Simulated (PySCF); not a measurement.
Fm⁶⁴⁺: ionisation energy

Fm⁶⁴⁺ [Kr] → Fm⁶⁵⁺ [Ar] 3d10 4s2 4p5 [4p1/2^2 4p3/2^3, M_J = 3/2], as a difference of total energies. Computed with PySCF 2.14 in an uncontracted even-tempered set (15 s from 12 bohr⁻², ratio 2.8; 14 p from 16 bohr⁻², ratio 2.8; 9 d from 28 bohr⁻², ratio 2.8; 4 f from 69 bohr⁻², ratio 3), with the two-component X2C-1e Hamiltonian. Correlated levels: [Ne] frozen; the 74 highest virtual spinors dropped. "Screened" scales the spin-orbit matrix elements by Boettger's factors to mimic the two-electron term; Breit and QED terms are absent.

```tsv
method	ionisation energy (eV)
GHF (screened spin-orbit)	4577.8
GMP2 (screened spin-orbit)	4579.3
```

Breit and QED terms and the two-electron picture change are absent.

For comparison: 4586 ± 24 eV (theoretical estimate listed by NIST; NIST Atomic Spectra Database, ionization energies).
